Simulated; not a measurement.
All-electron atom: Cf32+ in [Kr] 4d10 4f14 5s2 5p4.

Calculated with a radial shooting solver on a logarithmic mesh with Libxc functionals: non-relativistic Kohn-Sham, LB94 model potential, spin-polarised, spherical densities, point nucleus; open shells are filled with parallel spins first (spin-orbit coupling, left out, can overturn this in heavy ions); relativity is left out, which matters for an element this heavy.

Energy parts (eV):
part                   energy
kinetic             800131.78
electron-nucleus  -1832228.08
Hartree             245000.02
(The LB94 potential has no energy functional, so no total or exchange-correlation energy is given.)

Orbitals (lengths in bohr, moments of r in powers of bohr):
orbital  occ.  eigenvalue (eV)      <r>
1s up       1        -115772.5  0.01541
1s down     1        -115772.5  0.01541
2s up       1        -21155.85  0.06432
2s down     1        -21155.48  0.06432
2p up       3        -20553.80  0.05418
2p down     3        -20553.15  0.05418
3s up       1        -6150.218   0.1591
3s down     1        -6149.785   0.1591
3p up       3        -5849.695   0.1505
3p down     3        -5849.199   0.1505
3d up       5        -5287.349   0.1300
3d down     5        -5286.949   0.1300
4s up       1        -2273.462   0.3334
4s down     1        -2273.304   0.3336
4p up       3        -2130.536   0.3312
4p down     3        -2130.391   0.3314
4d up       5        -1863.453   0.3236
4d down     5        -1863.366   0.3238
4f up       7        -1492.505   0.3026
4f down     7        -1492.383   0.3028
5s up       1        -1129.521   0.6208
5s down     1        -1128.436   0.6191
5p up       3        -1066.083   0.6309
5p down     1        -1064.857   0.6292
5d up       0        -950.8777   0.6506
5d down     0        -949.4572   0.6485
6s up       0        -687.8426   0.9999
6s down     0        -686.0534    1.001

The highest occupied level is 5p down at -1064.9 eV. Summed over all electrons, <r^2> = 6.741 bohr^2, which gives a Langevin (diamagnetic) susceptibility term of -5.34 x 10^-6 cm^3/mol. The density falls to 0.001 e/bohr^3 at r = 1.41 bohr.

The calculation behind this needed 0.27 s of wall time on one thread (processor not recorded).
